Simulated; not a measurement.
Species: the tellurium ion Te3+. Configuration: [Kr] 4d10 5s2 5p1. All-electron calculation, Dirac Kohn-Sham, PBE, spin-unpolarised, spherical densities, point nucleus; open shells are shared between the two j in proportion to 2j + 1; speed of light set to 116.481 atomic units (0.85 times the physical value, a model run). Program: a radial shooting solver on a logarithmic mesh with Libxc functionals.

Unscreened Slater integrals over Kohn-Sham orbitals (eV). Large and small components are both included. Empty in this configuration: 6s1/2.

| integral | value |
|---|---|
| F0(5p3/2,5p3/2) | 10.865 |
| F2(5p3/2,5p3/2) | 5.9169 |
| F0(5p3/2,5p1/2) | 11.106 |
| G2(5p3/2,5p1/2) | 6.0005 |
| F0(5p3/2,5s1/2) | 11.726 |
| G1(5p3/2,5s1/2) | 7.6593 |
| F0(5p3/2,4d5/2) | 13.486 |
| F2(5p3/2,4d5/2) | 3.8978 |
| G1(5p3/2,4d5/2) | 1.2809 |
| G3(5p3/2,4d5/2) | 1.1824 |
| F0(5p3/2,6s1/2) | 7.2319 |
| G1(5p3/2,6s1/2) | 0.85711 |
| F0(5p1/2,5p1/2) | 11.371 |
| F0(5p1/2,5s1/2) | 12.057 |
| G1(5p1/2,5s1/2) | 8.1931 |
| F0(5p1/2,4d5/2) | 14.041 |
| G3(5p1/2,4d5/2) | 1.3766 |
| F0(5p1/2,6s1/2) | 7.2933 |
| G1(5p1/2,6s1/2) | 0.76595 |
| F0(5s1/2,5s1/2) | 12.929 |
| F0(5s1/2,4d5/2) | 15.652 |
| G2(5s1/2,4d5/2) | 2.2113 |
| F0(5s1/2,6s1/2) | 7.4536 |
| G0(5s1/2,6s1/2) | 0.47298 |
| F0(4d5/2,4d5/2) | 25.228 |
| F2(4d5/2,4d5/2) | 12.743 |
| F4(4d5/2,4d5/2) | 8.4356 |
| F0(4d5/2,6s1/2) | 8.0270 |
| G2(4d5/2,6s1/2) | 0.39005 |
| F0(6s1/2,6s1/2) | 6.0586 |

The calculation behind this took 0.2 s (wall time) on one thread of Arm Neoverse N1. The host was shared, so the time is rough.
